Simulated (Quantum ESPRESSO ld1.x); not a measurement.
The run below uses ld1.x (Quantum ESPRESSO 7.5).

```
 &input
    atom='Lr',
    iswitch=1,
    rel=2,
    dft='PW91',
    config='[Hg] 5f3',
    rel_dist='energy',
    lsmall=.true.,
    prefix='ld1',
    max_out_wfc=37,
    file_charge='ld1.rho',
 /
```

Command: `OMP_NUM_THREADS=1 ld1.x < ld1.in > ld1.out`

Output (excerpt):

```
     Program LD1 v.7.5 starts

     --------------------------- All-electron run ----------------------------

     dirac relativistic calculation

     atomic number is103.00
     dft =PW91   lsd =0 sic =0 latt =0  beta=0.20 tr2=1.0E-14
     Exchange-correlation= PW91
                           (   1   4   2   2   0   0   0)
     mesh =2155 r(mesh) =  99.21319 a.u. xmin = -8.00 dx = 0.00800
     1 Ry =  13.60569312 eV, c = 137.03599908

     n l j   nl                  e(Ry)          e(Ha)          e(eV)
     Spin orbit split results
     1 0 0.5 1S 1( 2.00)    -11342.3949     -5671.1974   -154321.1441
     2 0 0.5 2S 1( 2.00)     -2243.1440     -1121.5720    -30519.5296
     2 1 0.5 2P 1( 2.00)     -2169.7576     -1084.8788    -29521.0555
     2 1 1.5 2P 1( 4.00)     -1666.4963      -833.2481    -22673.8372
     3 0 0.5 3S 1( 2.00)      -610.9660      -305.4830     -8312.6166
     3 1 0.5 3P 1( 2.00)      -578.0145      -289.0073     -7864.2884
     3 1 1.5 3P 1( 4.00)      -458.6003      -229.3002     -6239.5753
     4 0 0.5 4S 1( 2.00)      -189.8853       -94.9427     -2583.5212
     4 1 0.5 4P 1( 2.00)      -174.6500       -87.3250     -2376.2349
     4 1 1.5 4P 1( 4.00)      -141.6551       -70.8276     -1927.3159
     3 2 1.5 3D 1( 4.00)      -409.6407      -204.8204     -5573.4462
     3 2 2.5 3D 1( 6.00)      -387.3339      -193.6670     -5269.9467
     5 0 0.5 5S 1( 2.00)       -69.1311       -34.5655      -940.5763
     5 1 0.5 5P 1( 2.00)       -62.6677       -31.3338      -852.6368
     5 1 1.5 5P 1( 4.00)       -53.4078       -26.7039      -726.6499
     4 2 1.5 4D 1( 4.00)      -118.4945       -59.2473     -1612.2001
     4 2 2.5 4D 1( 6.00)      -112.7496       -56.3748     -1534.0361
     6 0 0.5 6S 1( 2.00)       -32.8601       -16.4300      -447.0838
     5 2 1.5 5D 1( 4.00)       -43.9388       -21.9694      -597.8174
     5 2 2.5 5D 1( 6.00)       -42.4673       -21.2337      -577.7975
     4 3 2.5 4F 1( 6.00)       -82.3105       -41.1553     -1119.8921
     4 3 3.5 4F 1( 8.00)       -80.6771       -40.3385     -1097.6675
     5 3 2.5 5F 1( 3.00)       -31.1497       -15.5749      -423.8135
     5 3 3.5 5F 1( 0.00)       -30.8121       -15.4061      -419.2202
     Averaged results
     1 0     1S 1( 2.00)    -11342.3949     -5671.1974   -154321.1441
     2 0     2S 1( 2.00)     -2243.1440     -1121.5720    -30519.5296
     2 1     2P 1( 6.00)     -1834.2501      -917.1250    -24956.2433
     3 0     3S 1( 2.00)      -610.9660      -305.4830     -8312.6166
     3 1     3P 1( 6.00)      -498.4051      -249.2025     -6781.1463
     4 0     4S 1( 2.00)      -189.8853       -94.9427     -2583.5212
     4 1     4P 1( 6.00)      -152.6534       -76.3267     -2076.9556
     3 2     3D 1(10.00)      -396.2567      -198.1283     -5391.3465
     5 0     5S 1( 2.00)       -69.1311       -34.5655      -940.5763
     5 1     5P 1( 6.00)       -56.4944       -28.2472      -768.6455
     4 2     4D 1(10.00)      -115.0476       -57.5238     -1565.3017
     6 0     6S 1( 2.00)       -32.8601       -16.4300      -447.0838
     5 2     5D 1(10.00)       -43.0559       -21.5280      -585.8055
     4 3     4F 1(14.00)       -81.3771       -40.6886     -1107.1923
     5 3     5F 1( 3.00)       -30.9568       -15.4784      -421.1887

     final scf error:  1.7E-15 reached in  38 iterations

     Etot =  -75309.011785 Ry,  -37654.505893 Ha,-1024631.303747 eV

     Ekin =  100258.140433 Ry,   50129.070216 Ha, 1364081.491807 eV
     Encl = -199070.306791 Ry,  -99535.153396 Ha,-2708489.504105 eV
     Eh   =   24660.917260 Ry,   12330.458630 Ha,  335528.872369 eV
     Exc  =   -1157.762686 Ry,    -578.881343 Ha,  -15752.163818 eV

     normalization and overlap integrals

     s(1S/1S) =  1.000000  <r> =   0.0114  <r2> =    0.0002  r(max) =   0.0065
     s(2S/2S) =  1.000000  <r> =   0.0469  <r2> =    0.0027  r(max) =   0.0400
     s(2P/2P) =  1.000000  <r> =   0.0373  <r2> =    0.0018  r(max) =   0.0284
     s(2P/2P) =  1.000000  <r> =   0.0492  <r2> =    0.0030  r(max) =   0.0381
     s(3S/3S) =  1.000000  <r> =   0.1231  <r2> =    0.0175  r(max) =   0.1150
     s(3P/3P) =  1.000000  <r> =   0.1148  <r2> =    0.0156  r(max) =   0.1053
     s(3P/3P) =  1.000000  <r> =   0.1360  <r2> =    0.0216  r(max) =   0.1256
     s(4S/4S) =  1.000000  <r> =   0.2647  <r2> =    0.0793  r(max) =   0.2539
     s(4P/4P) =  1.000000  <r> =   0.2615  <r2> =    0.0780  r(max) =   0.2499
     s(4P/4P) =  1.000000  <r> =   0.3011  <r2> =    0.1030  r(max) =   0.2886
     s(3D/3D) =  1.000000  <r> =   0.1165  <r2> =    0.0159  r(max) =   0.0965
     s(3D/3D) =  1.000000  <r> =   0.1225  <r2> =    0.0175  r(max) =   0.1012
     s(5S/5S) =  1.000000  <r> =   0.5270  <r2> =    0.3103  r(max) =   0.5093
     s(5P/5P) =  1.000000  <r> =   0.5393  <r2> =    0.3262  r(max) =   0.5217
     s(5P/5P) =  1.000000  <r> =   0.6120  <r2> =    0.4191  r(max) =   0.5929
     s(4D/4D) =  1.000000  <r> =   0.2938  <r2> =    0.0994  r(max) =   0.2751
     s(4D/4D) =  1.000000  <r> =   0.3048  <r2> =    0.1068  r(max) =   0.2840
     s(6S/6S) =  1.000000  <r> =   0.9748  <r2> =    1.0531  r(max) =   0.9659
     s(5D/5D) =  1.000000  <r> =   0.6468  <r2> =    0.4714  r(max) =   0.6171
     s(5D/5D) =  1.000000  <r> =   0.6672  <r2> =    0.5013  r(max) =   0.6372
     s(4F/4F) =  1.000000  <r> =   0.2855  <r2> =    0.0944  r(max) =   0.2363
     s(4F/4F) =  1.000000  <r> =   0.2908  <r2> =    0.0977  r(max) =   0.2401
     s(5F/5F) =  1.000000  <r> =   0.7426  <r2> =    0.6276  r(max) =   0.6847
     s(5F/5F) =  1.000000  <r> =   0.7522  <r2> =    0.6435  r(max) =   0.6958

     ------------------------ End of All-electron run ------------------------
```

Run on one thread of a shared host, so times are rough (Intel(R) Xeon(R) Processor @ 2.60GHz): 0.75 s of CPU time, 2.3 s wall, 38 iterations on 2155 mesh points.
